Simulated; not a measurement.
The numbers below are computed, except where a source is named.
Q: These are the eigenvalues of the occupied orbitals of an atom or ion with whole-number occupations (eV). Code: a radial shooting solver on a logarithmic mesh with Libxc functionals. Model: scalar-relativistic Kohn-Sham, BLYP, spin-polarised, spherical densities, finite nucleus; Fermi nuclear charge, rms radius of each element as measured or else 0.836 A^(1/3) + 0.57 fm.

orbital  eigenvalue
1s up     -139495.5
1s down   -139492.1
2s up     -29930.88
2s down   -29929.03
2p up     -25034.67
2p down   -25031.97
3s up     -10471.88
3s down   -10469.09
3p up     -9115.381
3p down   -9112.264
3d up     -8094.405
3d down   -8091.509
4s up     -5085.342
4s down   -5072.308
4p up     -4580.080
4p down   -4566.793

Which element is it, and in what charge state? The configuration may be excited. Open shells, if any, are filled with parallel spins first.

A: Z = 98, californium, charge +64: Cf64+ in [Ar] 3d10 4s2 4p4. The list shows which subshells hold electrons but not how many an open one holds; the 1s level, -5126.4 hartree, gives Z - s = 101.3 by -(Z - s)^2/2, which with screening and relativity narrows Z to a few neighbours, and the depths of the outer levels then fix element, charge and occupations together.

Timing: the calculation behind this took 0.17 s on one thread (processor not recorded).
